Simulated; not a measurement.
Reaction (substitution at a C–C bond): `BN(C)CC` + `CC(N)O` → `CNC(C)O` + `BN(C)C`

Gas-phase electronic energies from the program, PBE0-D4/def2-TZVP geometries. CCSD(T)/CBS is the MP2 limit (def2-TZVPP, def2-QZVPP) plus CCSD(T) − MP2 in def2-TZVPP, frozen cores. DFT in def2-TZVPP. Each species was taken in one conformer, which may not be the lowest.

```csv
level,ΔE (kJ/mol)
PBE-D4,32.4
HF/def2-TZVPP,28.1
```

**Question.** What does CCSD(T)/CBS give? (Best estimate.)

**Answer.** The calculation gave: +35.2 kJ/mol. The listed levels differ from it by -2.8, -7.1 kJ/mol.

Largest T1 diagnostic among the species: 0.012.

In def2-TZVPP, CCSD(T) changes the Hartree–Fock value by +4.8 kJ/mol (the triples alone add +0.3 kJ/mol) and MP2 changes it by +7.0 kJ/mol.

CCSD(T)/CBS has its own doubt, a few kJ/mol and more with outer-core shells, so smaller differences from it don't rank the levels.

Wall-clock times of runs on species here: PBE0-D4/def2-TZVP vibrational analysis (3 runs), 2.1 to 17 min each. They ran on 2 to 4 threads of Arm Neoverse V2 or Intel Xeon at 2.5 GHz (where recorded). Some shared hosts; development build.
